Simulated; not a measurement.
Program: an electronic-structure code.

Input file:

```yaml
crystal:
  lattice:
    - [6.32, 0.0, 0.0]
    - [0.0, 6.32, 0.0]
    - [0.0, 0.0, 6.32]
  atoms:
    - { symbol: Mo, position: [0.00169834, -0.00063524, -0.00090003] }
    - { symbol: W, position: [0.49723323, -0.00063562, -0.00104267] }
    - { symbol: W, position: [0.00187465, 0.50389457, -0.0009666] }
    - { symbol: W, position: [0.00182859, -0.0006093, 0.50354531] }
    - { symbol: W, position: [0.24965191, 0.25144749, 0.25105816] }
    - { symbol: W, position: [0.49681011, 0.50447996, -0.00117555] }
    - { symbol: W, position: [0.49670553, -0.00085536, 0.50414621] }
    - { symbol: W, position: [0.7499366, 0.25125354, 0.2508958] }
    - { symbol: W, position: [0.00199546, 0.50443037, 0.50410909] }
    - { symbol: W, position: [0.24927863, 0.75199271, 0.25133792] }
    - { symbol: W, position: [0.24928617, 0.25171615, 0.75159635] }
    - { symbol: W, position: [0.49735619, 0.50378748, 0.50343421] }
    - { symbol: W, position: [0.74979962, 0.75154508, 0.25104688] }
    - { symbol: W, position: [0.74979822, 0.2514343, 0.75120143] }
    - { symbol: W, position: [0.74966635, 0.75198598, 0.75159241] }
basis:
  ecutwfc: 420.0
kpoints:
  mp_grid: { grid: [3, 3, 3] }
hamiltonian:
  xc: pbe
  pseudopotentials: { kind: paw, paw: { folder: soft_1 } }
scf:
  occupations: { method: gaussian, width: 0.1 }
  lower_state_search: "off"
  max_iter: 58
neb:
  images: 5
  f_tol: 0.05
  initial_path: idpp
  max_iterations: 8
  spring: 2.0
  final_atoms:
    - { symbol: Mo, position: [0.24754807, -0.24754807, -0.24754807] }
    - { symbol: W, position: [0.49983938, -0.00029296, -0.00029296] }
    - { symbol: W, position: [0.00029296, 0.50016062, -0.00029296] }
    - { symbol: W, position: [0.00029296, -0.00029296, 0.50016062] }
    - { symbol: W, position: [0.24751094, 0.24737569, 0.24737569] }
    - { symbol: W, position: [0.49977941, 0.50022059, -3.675e-05] }
    - { symbol: W, position: [0.49977941, -3.675e-05, 0.50022059] }
    - { symbol: W, position: [0.75231507, 0.24768493, 0.24768493] }
    - { symbol: W, position: [3.675e-05, 0.50022059, 0.50022059] }
    - { symbol: W, position: [0.24772169, 0.75227831, 0.24779946] }
    - { symbol: W, position: [0.24772169, 0.24779946, 0.75227831] }
    - { symbol: W, position: [0.49971251, 0.50028749, 0.50028749] }
    - { symbol: W, position: [0.75262431, 0.75248906, 0.24737569] }
    - { symbol: W, position: [0.75262431, 0.24737569, 0.75248906] }
    - { symbol: W, position: [0.75220054, 0.75227831, 0.75227831] }
  order_check: true
  n_images: 5
```

Launched with:

```bash
$ dft run input.yaml --threads 4 --pin off --max-ram 10240MiB --backend cpu --events-out ev --progress --plain --runs-dir out
```

Task: What happens when this is run?

Result: The program refused the input.

```
Error: YAML parse error: error: line 56 column 3: unknown field `n_images`, expected one of images, spring, climbing, order_check, relax_end_points, f_tol, exx_force_gate, max_iterations, max_displacement, density_extrapolation, optimiser, initial_path, freeze_fraction, magnetization_jump, magnetization_bend, levels_near_fermi, parallel_images, constraints, final_atoms
  --> <input>:56:3
   |
54 |     - { symbol: W, position: [0.75220054, 0.75227831, 0.75227831] }
55 |   order_check: true
56 |   n_images: 5
   |   ^ unknown field `n_images`, expected one of images, spring, climbing, order_check, relax_end_points, f_tol, exx_force_gate, max_iterations, max_displacement, density_extrapolation, optimiser, initial_path, freeze_fraction, magnetization_jump, magnetization_bend, levels_near_fermi, parallel_images, constraints, final_atoms
57 | checkpoint: { write: ck, compress: false, write_wavefunctions: fals…
```

Time and hardware: the PBE path search behind this (15 atoms in its input) lasted 0.02 s of wall time on 4 threads of Arm Neoverse V2. The host was shared, and the program was a development build.
